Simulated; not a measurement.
W(SMe2)(CO)5 (C7H6O5SW), relaxed as a triplet with UKS PBE-D4/def2-SVP, starting from the PBE-D4/def2-SVP geometry of the neutral singlet. Force threshold 0.03 eV/Å.

In the def2 sets W takes a core potential; there is no spin–orbit coupling. The relaxation made no stability test and no search for a lower SCF solution. At PBE-D4/def2-SVP a singlet of charge 0 lies 2.31 eV below the triplet, each at its own geometry.

Start:

Cartesian coordinates in Å:
```
W -0.482 1.042 -0.507
S 1.339 -0.700 0.144
C 0.753 -2.330 -0.430
C 1.213 -0.964 1.945
H -0.273 -2.526 -0.065
H 1.451 -3.115 -0.081
H 0.752 -2.300 -1.535
H 0.171 -1.203 2.232
H 1.900 -1.779 2.246
H 1.522 -0.021 2.431
C -1.885 2.384 -1.011
O -2.709 3.158 -1.299
C 0.963 2.201 -1.426
O 1.762 2.863 -1.945
C -1.890 -0.136 0.421
O -2.670 -0.818 0.953
C -0.155 2.059 1.257
O 0.028 2.637 2.249
C -0.803 0.051 -2.286
O -0.985 -0.504 -3.292
```

```json
{"step": "1", "energy (eV)": "-30215.5569", "largest force component (eV/Å)": "1.005", "SCF passes": "28"}
{"step": "2", "energy (eV)": "-30215.6656", "largest force component (eV/Å)": "0.411", "SCF passes": "37"}
{"step": "3", "energy (eV)": "-30215.7072", "largest force component (eV/Å)": "0.305", "SCF passes": "35"}
{"step": "4", "energy (eV)": "-30215.7719", "largest force component (eV/Å)": "0.338", "SCF passes": "32"}
{"step": "5", "energy (eV)": "-30215.7995", "largest force component (eV/Å)": "0.420", "SCF passes": "30"}
{"step": "6", "energy (eV)": "-30215.8146", "largest force component (eV/Å)": "0.248", "SCF passes": "27"}
{"step": "7", "energy (eV)": "-30215.8424", "largest force component (eV/Å)": "0.939", "SCF passes": "30"}
{"step": "8", "energy (eV)": "-30215.8631", "largest force component (eV/Å)": "1.576", "SCF passes": "30"}
{"step": "9", "energy (eV)": "-30215.8937", "largest force component (eV/Å)": "1.197", "SCF passes": "30"}
{"step": "10", "energy (eV)": "-30215.9224", "largest force component (eV/Å)": "0.608", "SCF passes": "29"}
{"step": "11", "energy (eV)": "-30215.9310", "largest force component (eV/Å)": "0.495", "SCF passes": "29"}
{"step": "12", "energy (eV)": "-30215.9368", "largest force component (eV/Å)": "0.252", "SCF passes": "25"}
{"step": "13", "energy (eV)": "-30215.9377", "largest force component (eV/Å)": "0.101", "SCF passes": "24"}
{"step": "14", "energy (eV)": "-30215.9386", "largest force component (eV/Å)": "0.081", "SCF passes": "24"}
{"step": "15", "energy (eV)": "-30215.9392", "largest force component (eV/Å)": "0.033", "SCF passes": "24"}
{"step": "16", "energy (eV)": "-30215.9392", "largest force component (eV/Å)": "0.011", "SCF passes": "25"}
```

Force components are those of the run's own axes.

End:

```xyz
20

W    -0.904    1.485   -0.677
S     1.570   -0.910    0.220
C     0.892   -2.483   -0.380
C     1.342   -1.111    2.010
H    -0.148   -2.626   -0.025
H     1.524   -3.332   -0.050
H     0.897   -2.434   -1.485
H     0.281   -1.318    2.252
H     1.986   -1.926    2.397
H     1.643   -0.155    2.480
C    -2.344    2.838   -1.181
O    -3.168    3.610   -1.468
C     1.020    1.863   -1.247
O     2.108    2.107   -1.586
C    -1.511   -0.145    0.363
O    -1.901   -1.073    0.963
C    -0.526    2.441    1.110
O    -0.283    2.944    2.129
C    -1.178    0.428   -2.426
O    -1.301   -0.202   -3.396
```

Bonds lost: W1–S2 (atoms count from 1).

No frequencies were taken in this run, so the end may be a saddle point.

Hardware: 4 threads of Arm Neoverse V2 on a shared host. Wall time 2.2 min.
